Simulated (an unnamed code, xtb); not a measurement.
Breaking the In1–H2 bond in H6InN (SMILES N.[InH3]) (multiplicity 1 held, fragments rigid). Energies count from the point at 1.741 Å.
Geometry at that point (charge 0, multiplicity 1):
```xyz
8

In    -0.31955    -0.04955     0.23611
H      0.53990    -0.80254     1.55008
H     -0.72354     1.64024     0.35274
H     -1.21101    -1.05394    -0.87235
N      1.61917     0.25105    -1.19637
H      1.35600     0.69552    -2.06913
H      2.04781    -0.64206    -1.41351
H      2.31474     0.83318    -0.74269
```

R- and RO- levels are restricted; in cc, def2 and unpolarised 6-31G sets they are followed outwards from rest. U- levels take the lowest unrestricted solution at each point, which mixes spins at long bonds. Active spaces are followed from a long bond inwards. Curves can end on different states.

Correlated levels freeze the cores. Filled d and f shells under p-block atoms count as core.

Codes used: unnamed code (Gaussian basis) for Hartree–Fock, density functionals and correlated methods; xtb for the GFN methods. Values without a source in brackets are computed. In def2 rows elements past Kr take small-core potentials, without spin–orbit coupling. The GFN methods have no spin term and hold the electronic entropy of 300 K.

| level | energy at R = 5.572 Å (eV) |
|---|---|
| GFN2-xTB | 3.614 |
| U-HF/def2-SVP | 2.526 |
| U-MP2/def2-SVP | … |
| U-SCS-MP2/def2-SVP | 3.153 |
| U-CCSD/def2-SVP | 3.184 |
| R-CCSD(T)/def2-SVP | 2.698 |
| FIC-NEVPT4(SD) on CASSCF(2,2)/def2-SVP | 3.188 |
| FIC-MRCISD on CASSCF(2,2)/def2-SVP | 3.180 |
| FIC-MRCISD+Q on CASSCF(2,2)/def2-SVP | 3.209 |

Restricted coupled cluster breaks down at so long a bond: the R-CCSD(T) value of 2.698 eV, well below the multireference rows, is a failure of the method and not the bond's true energy.

Complete the blanks.


- U-MP2/def2-SVP, energy at R = 5.572 Å (eV): 3.049

Doubts at one or more of the structures used: a spin-contaminated determinant (U-HF/def2-SVP, U-MP2/def2-SVP, U-SCS-MP2/def2-SVP, U-CCSD/def2-SVP); other coupled-cluster roots lie near (R-CCSD(T)/def2-SVP); T1 above 0.05 (R-CCSD(T)/def2-SVP); a restricted determinant that unrestricted orbitals would lower (R-CCSD(T)/def2-SVP).

The unnamed code is a first-principles code.
